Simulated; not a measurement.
Reactions of C3H7FO (`CC(O)CF`).

Computed with an electronic-structure code on PBE0-D4/def2-TZVP structures; ΔE is electronic, products minus reactants. CCSD(T)/CBS is the MP2 limit (def2-TZVPP, def2-QZVPP) plus CCSD(T) − MP2 in def2-TZVPP, frozen cores. This one scheme is used for every species. DFT in def2-TZVPP. def2 core potentials past Kr. For I outer-core shells are correlated without core-valence functions, which leaves a few kJ/mol of doubt a bond. One conformer a species, not always the lowest.

```tsv
reaction	ωB97X-V (eV)	r2SCAN-D4 (eV)	CCSD(T)/CBS(def2) (eV)
`CC(O)CF` + difluoromethane → `OC(CF)C(F)F` + CH₄	-0.20	-0.21	-0.16
`CC(O)CF` + `NB(N)O` → `NB(O)NCF` + ethanol	0.19	0.19	0.24
`CC(O)CF` + CH₃SH → `CSCF` + ethanol	0.24	0.20	0.25
`CC(O)CF` + `NC=O` → `CC(O)NC=O` + fluoromethane	0.27	0.29	0.27
`CC(O)CF` + HI → `CC(I)CF` + H₂O	-0.16	-0.21	-0.36
`CC(O)CF` + HCl → `CC(O)Cl` + fluoromethane	0.27	0.22	0.29
```

Largest T1 diagnostic: 0.016, for `NC=O`.

Wall-clock times of runs on species here: CCSD(T)/def2-TZVPP single point (17 runs), 0.25 s to 5.7 min each. They ran on 2 to 8 threads of various AMD EPYC, Arm Neoverse and Intel Xeon processors (where recorded). Some shared hosts; development build.
